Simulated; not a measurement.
Species: Pr3+. Configuration: [Kr] 4d10 4f2 5s1 5p6 5d1 (not the ground configuration).

Method: scalar-relativistic Kohn-Sham, exchange-only LDA, spin-polarised, spherical densities, point nucleus; open shells are filled with parallel spins first (spin-orbit coupling, left out, can overturn this in heavy ions); computed with a radial shooting solver on a logarithmic mesh with Libxc functionals.

Energy parts (Ry):
total: -18444.2220
kinetic: 19594.4207
electron-nucleus: -44645.7741
Hartree: 7011.6357
exchange: -404.5043

Orbitals (lengths in bohr, moments of r in powers of bohr; r(90%) holds 90 % of the orbital's charge):
| orbital | occ. | eigenvalue (Ry) | <1/r> | r(90%) | <r> |
|---|---|---|---|---|---|
| 1s up | 1 | -3072.709 | 64.64 | 0.0435 | 0.02411 |
| 1s down | 1 | -3072.700 | 64.64 | 0.0435 | 0.02411 |
| 2s up | 1 | -496.3812 | 14.92 | 0.159 | 0.1031 |
| 2s down | 1 | -496.3718 | 14.92 | 0.159 | 0.1031 |
| 2p up | 3 | -444.5980 | 14.10 | 0.147 | 0.09058 |
| 2p down | 3 | -444.5896 | 14.10 | 0.147 | 0.09058 |
| 3s up | 1 | -108.9988 | 5.422 | 0.400 | 0.2728 |
| 3s down | 1 | -108.9426 | 5.424 | 0.400 | 0.2727 |
| 3p up | 3 | -92.59781 | 5.131 | 0.406 | 0.2708 |
| 3p down | 3 | -92.54188 | 5.133 | 0.405 | 0.2707 |
| 3d up | 5 | -69.50524 | 4.871 | 0.387 | 0.2477 |
| 3d down | 5 | -69.45902 | 4.872 | 0.387 | 0.2476 |
| 4s up | 1 | -23.61429 | 2.273 | 0.894 | 0.6219 |
| 4s down | 1 | -23.46719 | 2.274 | 0.893 | 0.6215 |
| 4p up | 3 | -18.24127 | 2.096 | 0.958 | 0.6583 |
| 4p down | 3 | -18.09105 | 2.097 | 0.957 | 0.6577 |
| 4d up | 5 | -10.55041 | 1.832 | 1.09 | 0.7234 |
| 4d down | 5 | -10.39258 | 1.835 | 1.08 | 0.7220 |
| 4f up | 2 | -2.41121 | 1.304 | 1.67 | 0.9913 |
| 4f down | 0 | -2.23560 | 1.308 | 1.68 | 0.9905 |
| 5s up | 1 | -4.99888 | 0.9154 | 2.08 | 1.452 |
| 5s down | 0 | -4.80014 | 0.9116 | 2.09 | 1.458 |
| 5p up | 3 | -3.60168 | 0.7931 | 2.39 | 1.654 |
| 5p down | 3 | -3.41637 | 0.7860 | 2.42 | 1.668 |
| 5d up | 1 | -1.84576 | 0.5741 | 3.32 | 2.241 |
| 5d down | 0 | -1.69940 | 0.5601 | 3.41 | 2.291 |

The highest occupied level is 5d up at -25.113 eV. The configuration is held as typed, so some empty levels lie below it. Spin moment in Bohr magnetons: 4. The density falls to 0.001 e/bohr^3 at r = 3.65 bohr.

Run on one thread of a shared host, so times are rough (Arm Neoverse N1): 0.33 s of CPU time, 0.33 s wall, 15 iterations on 2501 mesh points.
